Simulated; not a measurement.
Rg, configuration [Rn] 5f14 6d10 7s1 (a chosen configuration; the ground configuration is not known). All-electron calculation, Dirac Kohn-Sham, PBE, spin-unpolarised, spherical densities, finite nucleus; Fermi nuclear charge, rms radius 6.05 fm (estimated from 0.836 A^(1/3) + 0.57 fm). Program: a radial shooting solver on a logarithmic mesh with Libxc functionals.

Spin-orbit splittings of the eigenvalues, e(l+1/2) - e(l-1/2), with zeta = 2 splitting/(2l+1) and mean radii in bohr:

| shell | occ. | splitting (eV) | zeta (eV) | <r> j=l-1/2 | <r> j=l+1/2 |
|---|---|---|---|---|---|
| 2p | 6 | ? | ? | 0.03187 | 0.04508 |
| 3p | 6 | 2484 | 1656 | 0.1003 | 0.1239 |
| 3d | 10 | 429.5 | 171.8 | 0.1056 | 0.1120 |
| 4p | 6 | 704.5 | 469.7 | 0.2284 | 0.2715 |
| 4d | 10 | 114.9 | 45.98 | 0.2630 | 0.2745 |
| 4f | 14 | 33.67 | 9.621 | 0.2539 | 0.2593 |
| 5p | 6 | 199.7 | 133.2 | 0.4700 | 0.5552 |
| 5d | 10 | 28.44 | 11.38 | 0.5888 | 0.6146 |
| 5f | 14 | 5.823 | 1.664 | 0.7233 | 0.7411 |
| 6p | 6 | 39.92 | 26.61 | 1.023 | 1.266 |
| 6d | 10 | 2.724 | 1.089 | 1.761 | 1.944 |

Estimate the 2p splitting.

Answer. 10300 eV (zeta = 6866 eV).

Run time: the calculation behind this needed 0.27 s (wall time) on one thread (processor not recorded).
